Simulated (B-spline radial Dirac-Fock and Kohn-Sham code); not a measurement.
## Kohn-Sham estimates against Dirac-Fock for the levels of U⁷¹⁺

System: U⁷¹⁺ in the configuration [Ar] 3d3.

The density-functional columns are spherical, spin-unpolarised Dirac-Kohn-Sham results without Breit or QED terms: −ε is minus the orbital energy of the initial state and ΔSCF the difference of two total energies. The reference in the last column comes from Dirac-Fock ΔSCF + Breit + QED. All numbers are from an atomic code on a B-spline grid, in eV; a selection of levels is shown. For the 1s level of heavy atoms much of the gap between ΔSCF and the reference is the Breit and QED part, -737.4 eV here; for other levels the error of the functional can be larger.

```
     level    LDA −ε  LDA ΔSCF  Dirac-Fock
    K (1s)  121286.4  122114.8    121378.3
   L1 (2s)   27159.6   27359.5     27369.9
L2 (2p1/2)   26466.6   26715.5     26603.7
L3 (2p3/2)   22597.1   22800.4     22769.9
   M1 (3s)   10422.4   10505.0     10529.4
M2 (3p1/2)   10144.1   10232.8     10210.1
M3 (3p3/2)    9142.6    9221.9      9217.2
 M4,5 (3d)    8626.0    8717.1      8709.5
```

Values without a named source are computed, but for edge energies of neutral atoms, which are taken from tables.
